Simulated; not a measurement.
Isolated molecules relaxed with PBE0-D4/def2-TZVP; ΔE leaves out vibrations. CBS: MP2 limit from def2 TZ/QZ plus the TZ coupled-cluster correction, frozen cores. This one scheme is used for every species. DFT in def2-TZVPP. Elements past krypton have def2 core potentials. For Sn outer-core shells are correlated without core-valence functions, which leaves a few kJ/mol of doubt a bond. One conformer a species, not always the lowest.

`[CH3][SnH2][NH][SiH3]` + SiH₄ → `[SiH3][NH][SnH2][SiH3]` + CH₄  (formal exchange of groups at the Sn–C bond)

(1) Is it downhill or uphill in electronic energy at CCSD(T)/CBS, and by how much? (An estimate is asked.)

(2) What do these levels give: r2SCAN-D4, MP2/def2-TZVPP, SCS-MP2/def2-TZVPP, CCSD(T)/def2-TZVPP, HF/def2-QZVPP, SCS-MP2/def2-QZVPP? (Estimate.)

Largest T1 diagnostic among the species: 0.013.

Answers

(1) The calculation gave: Downhill: ΔE = -43.1 kJ/mol.

(2) Computed: r2SCAN-D4 -50.3, MP2/def2-TZVPP -38.2, SCS-MP2/def2-TZVPP -35.6, CCSD(T)/def2-TZVPP -39.8, HF/def2-QZVPP -35.8, SCS-MP2/def2-QZVPP -37.2 kJ/mol.

The D4 term adds −3.9 kJ/mol with B3LYP and −2.3 kJ/mol with PBE0; it sums over pairs of atoms, weighted by their polarisabilities, and B3LYP, whose exchange is more repulsive, gets the larger term.

B3LYP here is the variant with VWN-RPA as its local correlation; programs differ in this.

Wall times of runs on species here (5 to 13 atoms): PBE0-D4/def2-TZVPP single point (4 runs), 0.25 to 4.1 s each; CCSD(T)/def2-TZVPP single point (4 runs), 0.55 s to 5.6 min each. They ran on 2 to 4 threads of Arm Neoverse V1 or Arm Neoverse V2 (where recorded). Some hosts were shared with other jobs. The program was a development build.
